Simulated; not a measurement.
The numbers below are computed, except where a source is named.
Neutral selenium, 34 electrons, occupied as [Ar] 3d10 4s2 4p4.

Code: a radial shooting solver on a logarithmic mesh with Libxc functionals. Model: scalar-relativistic Kohn-Sham, BP86, spin-polarised, spherical densities, point nucleus; open shells are filled with parallel spins first.

Energy parts (hartree):
part                       energy
total                 -2430.64111
kinetic                2480.27880
electron-nucleus      -5859.06036
Hartree                1036.63476
exchange-correlation    -88.49431

Orbitals (lengths in bohr, moments of r in powers of bohr):
| orbital | occ. | eigenvalue (hartree) | <1/r> |
|---|---|---|---|
| 1s up | 1 | -459.6789 | 34.56 |
| 1s down | 1 | -459.6753 | 34.56 |
| 2s up | 1 | -59.07898 | 7.633 |
| 2s down | 1 | -59.07720 | 7.632 |
| 2p up | 3 | -51.96401 | 7.475 |
| 2p down | 3 | -51.96079 | 7.475 |
| 3s up | 1 | -7.84707 | 2.488 |
| 3s down | 1 | -7.84253 | 2.488 |
| 3p up | 3 | -5.62332 | 2.335 |
| 3p down | 3 | -5.61816 | 2.336 |
| 3d up | 5 | -1.95586 | 2.029 |
| 3d down | 5 | -1.94863 | 2.033 |
| 4s up | 1 | -0.66164 | 0.7373 |
| 4s down | 1 | -0.60797 | 0.7402 |
| 4p up | 3 | -0.26417 | 0.5779 |
| 4p down | 1 | -0.21234 | 0.5681 |

The highest occupied level is 4p down at -5.778 eV. Spin moment in Bohr magnetons: 2.

The run behind this needed 0.25 s on one thread (processor not recorded).
